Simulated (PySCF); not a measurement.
C7H10.
Numbering: `[CH2:1]=[CH:2][CH:3]([CH:4]=[CH2:5])[CH:6]=[CH2:7]` (hydrogens: H8, H9 on C1; H10 on C2; H11 on C3; H12 on C4; H13, H14 on C5; H15 on C6; H16, H17 on C7)

Cartesian coordinates in Å at the PBE0-D3(BJ)/def2-SVP level; atoms count from 1:
```
atom  x, y, z in Å
C1    -0.8829   -0.1493    2.5272
C2    -0.9679   -0.0931    1.1987
C3     0.2102   -0.0702    0.2555
C4     0.2007   -1.3168   -0.6007
C5     0.3459   -1.3610   -1.9251
C6     0.2012    1.1973   -0.5517
C7     1.1884    2.0914   -0.5875
H8    -1.7770   -0.1687    3.1558
H9     0.0861   -0.1743    3.0366
H10   -1.9550   -0.0684    0.7192
H11    1.1305   -0.0929    0.8680
H12    0.0608   -2.2505   -0.0421
H13    0.3326   -2.3123   -2.4630
H14    0.4968   -0.4532   -2.5166
H15   -0.7068    1.3749   -1.1427
H16    2.1096    1.9480   -0.0133
H17    1.1138    3.0008   -1.1896
```

The closed-shell ground state was solved at several levels (PySCF, density fitting, gas phase, non-relativistic).

```json
{"level": "PBE0/pcSseg-1", "basis functions": "169", "HOMO (eV)": "-7.38", "LUMO (eV)": "-0.30", "gap (eV)": "7.08", "dipole (D)": "0.07"}
{"level": "mPW1PW91/pcSseg-1", "basis functions": "169", "HOMO (eV)": "-7.40", "LUMO (eV)": "-0.31", "gap (eV)": "7.09", "dipole (D)": "0.07"}
{"level": "CAM-B3LYP/def2-SVPD", "basis functions": "220", "HOMO (eV)": "-8.72", "LUMO (eV)": "0.74", "gap (eV)": "9.46", "dipole (D)": "0.09"}
```

Task: Estimate the row for B3LYP/pcJ-1, a basis of 289 functions; the other rows only guide the guess.

Result: HOMO -7.12 eV, LUMO -0.49 eV, gap 6.63 eV, dipole 0.07 D.

Task: Over all these levels, which gives the widest orbital gap and which the narrowest?

Result: CAM-B3LYP/def2-SVPD (range-separated hybrid) has the widest, 9.46 eV, and B3LYP/pcJ-1 (global hybrid, 20 % exact exchange) the narrowest, 6.63 eV. Functional and basis both differ between the two, so the spread mixes both effects.

Task: How far do the dipole and the HOMO energy spread over the levels?

Result: The dipole runs from 0.07 to 0.09 D (mean 0.07 D) and the HOMO from -8.72 to -7.12 eV.

One conformer stands for the species.

Wall times with 17 atoms in the input: mPW1PW91/pcSseg-1 NMR shielding, 19 s; PBE0/pcSseg-1 NMR shielding, 20 s; TDDFT CAM-B3LYP/def2-SVPD, 48 s; B3LYP/pcJ-1 indirect spin-spin coupling, 73 s. They ran on one thread of Arm Neoverse V1 (where recorded). Each time covers all that its run computed. Some hosts were shared, so the times are rough.
